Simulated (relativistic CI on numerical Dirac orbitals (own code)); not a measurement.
## Calculated levels, Bk6+

Method of calculation: Dirac-Coulomb-Breit CI, separate exchange-only KLI orbitals for each configuration, QED by a radiative potential, unscaled Slater integrals (own radial code, finite nucleus).

CI space (outside the closed core [Xe] 4f14 5d10 6p6): 5f5 6s2, 5f4 6s2 6d, 5f4 6s2 7s, 5f4 6s2 5g, 5f4 6s2 7d, 5f6 6s, 5f4 6s2 8s, 5f4 6s2 9s, 5f4 6s 7s2, 5f3 6s2 7s2, 5f2 6s2 6d 7s2, 5f2 6s2 5g 7s2, 5f2 6s2 7s2 7d, 5f2 6s2 7s2 8s. Double excitations out of closed p, d and f shells are left out; levels of such configurations are missing from the list, as are those of other unlisted configurations, and high levels can miss mixing partners.

The lowest level is 5f5 6s2 6H°_5/2, with 67 % of that term; Hund's rules for 5f5 6s2 give 6H° with J = 5/2, in agreement.

```csv
No.,Configuration,Term,J,E (eV),%,Lifetime (s),jj configuration (%)
1,5f5 6s2,6H°,5/2,0.0000,67,,5f5/2^5 (51)
2,5f5 6s2,6H°,7/2,0.6996,81,7.89e-02,5f5/2^4 5f7/2 (67)
3,5f5 6s2,6H°,9/2,1.3228,86,8.59e-02,5f5/2^3 5f7/2^2 (60)
4,5f5 6s2,6F°,5/2,1.4699,47,6.17e-02,5f5/2^4 5f7/2 (44)
5,5f5 6s2,6F°,3/2,1.4951,68,1.97e-01,5f5/2^4 5f7/2 (73)
6,5f5 6s2,6F°,1/2,1.5741,82,2.42e+01,5f5/2^4 5f7/2 (52)
7,5f5 6s2,6H°,11/2,1.8463,82,1.53e-01,5f5/2^3 5f7/2^2 (47)
8,5f5 6s2,6F°,7/2,2.0917,67,8.37e-02,5f5/2^3 5f7/2^2 (49)
9,5f5 6s2,6H°,13/2,2.2763,70,3.70e-01,5f5/2^3 5f7/2^2 (41)
10,5f5 6s2,6H°,15/2,2.4965,38,6.46e+00,5f5/2^4 5f7/2 (57)
11,5f5 6s2,6F°,9/2,2.6894,75,1.52e-01,5f5/2^3 5f7/2^2 (44)
12,5f5 6s2,6F°,5/2,2.9516,36,8.59e-03,5f5/2^3 5f7/2^2 (60)
13,5f5 6s2,4M°,15/2,3.1760,45,8.89e-02,5f5/2^3 5f7/2^2 (52)
14,5f5 6s2,6F°,11/2,3.2352,72,2.89e-01,5f5/2^3 5f7/2^2 (37)
15,5f5 6s2,4F°,3/2,3.3378,74,1.33e-02,5f5/2^3 5f7/2^2 (72)
16,5f5 6s2,4I°,9/2,3.5720,66,1.46e-02,5f5/2^3 5f7/2^2 (51)
17,5f5 6s2,4L°,13/2,3.5904,45,3.38e-02,5f5/2^4 5f7/2 (45)
18,5f5 6s2,4K°,11/2,3.6041,52,2.05e-02,5f5/2^4 5f7/2 (42)
19,5f5 6s2,4P°,5/2,3.8211,32,1.47e-02,5f5/2^3 5f7/2^2 (52)
20,5f5 6s2,4G°,7/2,3.8410,47,1.16e-02,5f5/2^3 5f7/2^2 (53)
21,5f5 6s2,4M°,17/2,4.0070,67,4.88e-02,5f5/2^3 5f7/2^2 (94)
22,5f5 6s2,2P°,1/2,4.2204,66,1.32e-02,5f5/2^3 5f7/2^2 (48)
23,5f5 6s2,6P°,3/2,4.4352,49,4.39e-02,5f5/2^3 5f7/2^2 (73)
24,5f5 6s2,4G°,9/2,4.5110,52,3.04e-02,5f5/2^3 5f7/2^2 (77)
25,5f5 6s2,4L°,15/2,4.5151,38,3.10e-02,5f5/2^3 5f7/2^2 (66)
26,5f5 6s2,4M°,19/2,4.6163,66,2.64e-01,5f5/2^3 5f7/2^2 (67)
27,5f5 6s2,4F°,5/2,4.6857,57,9.08e-03,5f5/2^2 5f7/2^3 (52)
28,5f5 6s2,4H°,7/2,4.8232,44,1.45e-02,5f5/2^3 5f7/2^2 (44)
29,5f5 6s2,4K°,13/2,4.8410,40,2.15e-02,5f5/2^3 5f7/2^2 (61)
30,5f5 6s2,4H°,11/2,4.8476,38,4.92e-02,5f5/2^3 5f7/2^2 (54)
31,5f5 6s2,2K°,15/2,4.8616,27,1.31e-02,5f5/2^3 5f7/2^2 (52)
32,5f5 6s2,4M°,21/2,4.9189,58,3.56e+00,5f5/2^3 5f7/2^2 (72)
33,5f5 6s2,2G°,9/2,4.9226,24,1.28e-02,5f5/2^4 5f7/2 (44)
34,5f5 6s2,4I°,11/2,5.0824,51,9.20e-03,5f5/2^2 5f7/2^3 (64)
35,5f5 6s2,4L°,17/2,5.0905,41,2.94e-01,5f5/2^3 5f7/2^2 (80)
36,5f5 6s2,4I°,13/2,5.1730,40,1.75e-02,5f5/2^3 5f7/2^2 (64)
37,5f5 6s2,4D°,7/2,5.1931,44,1.57e-02,5f5/2^3 5f7/2^2 (51)
38,5f5 6s2,6P°,5/2,5.3249,39,1.21e-02,5f5/2^3 5f7/2^2 (51)
39,5f5 6s2,4H°,13/2,5.3912,43,1.85e-02,5f5/2^3 5f7/2^2 (66)
40,5f5 6s2,4D°,3/2,5.5050,52,8.67e-03,5f5/2^2 5f7/2^3 (58)
41,5f5 6s2,4F°,7/2,5.5700,32,8.55e-03,5f5/2^2 5f7/2^3 (48)
42,5f5 6s2,4H°,9/2,5.5776,31,1.09e-02,5f5/2^2 5f7/2^3 (48)
43,5f5 6s2,4G°,7/2,5.6256,51,1.07e-02,5f5/2^3 5f7/2^2 (46)
44,5f5 6s2,4K°,17/2,5.6970,56,2.09e-02,5f5/2^2 5f7/2^3 (88)
45,5f5 6s2,4G°,5/2,5.7364,75,1.40e-02,5f5/2^2 5f7/2^3 (50)
```

Energies count from the lowest computed level; ° marks odd parity; lifetimes are radiative, by E1, M1, E2 decay to levels of this space only. Filled j subshells are mostly left out of the jj labels.

The mean weight of the leading LS term, summed over parents, in these 45 levels is 54 %, and that of the leading jj configuration (from the same eigenvectors) 57 %.

At this charge configurations can still be misplaced by up to about 7 % of their energy. Terms inside the open d or f shell come out 10 to 20 % too wide with unscaled integrals. Levels and lines within the n = 5 or 6 shells can be off by up to 10 % or somewhat more, and those that change n by about 2 %, since core polarisation is missing.

LS names give the leading component of a level, which can be under half, so a name can repeat, a term be missing and a line seem to break the LS rules.

The calculation behind this took 5.8 s of wall time on one thread of Arm Neoverse V2. The host was shared with other jobs, which can slow a run.
